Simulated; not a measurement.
C3H6BN (`BN=C1CC1`). Charge 0, multiplicity 1.

Cartesian coordinates in Å:
```
B 1.0431 1.8011 1.2826
N 0.4649 0.8026 0.5720
C -0.0589 -0.1022 -0.0724
C -0.8650 -1.3190 -0.0711
C -0.3110 -0.7115 -1.3745
H 0.4186 2.8033 1.4833
H 2.1606 1.6504 1.6864
H -1.9304 -1.2318 0.1149
H -0.4133 -2.2367 0.2911
H 0.5042 -1.2306 -1.8679
H -1.0127 -0.2255 -2.0444
```

(1) What are the harmonic wavenumbers in cm⁻¹ at PBE0-D4/def2-TZVP (finite differences of forces, unscaled)? (Best estimate.)

(2) Is this a minimum?

(3) Give the ideal-gas thermochemistry at 298.15 K and 1 bar (rigid rotor, harmonic oscillator; point group C2v, symmetry number 2).

(4) Rotational constants (cm⁻¹)?

## Answers

(1) The calculation gave: 140, 179, 371, 463, 502, 665, 733, 804, 910, 943, 987, 995, 1035, 1072, 1088, 1168, 1169, 1369, 1425, 1471, 2067, 2566, 2644, 3133, 3133, 3213, 3226.

(2) Yes, all 27 modes are real.

(3) Zero-point energy 224.1 kJ/mol; H(298) − E = 241.1 kJ/mol; entropy 299.1 J/(mol·K), of which translation 161.3, rotation 99.0, vibration 38.8; G(298) − E = 152.0 kJ/mol.

(4) 0.6381, 0.1042, 0.09523.

Wall-clock times of runs on this molecule (11 atoms): PBE0-D4/def2-TZVP relaxation, 29 s; PBE0-D4/def2-TZVP vibrational analysis, 4.4 min. They ran on 2 threads of Intel Xeon Platinum 8259CL. The hosts were shared, and the program was a development build.
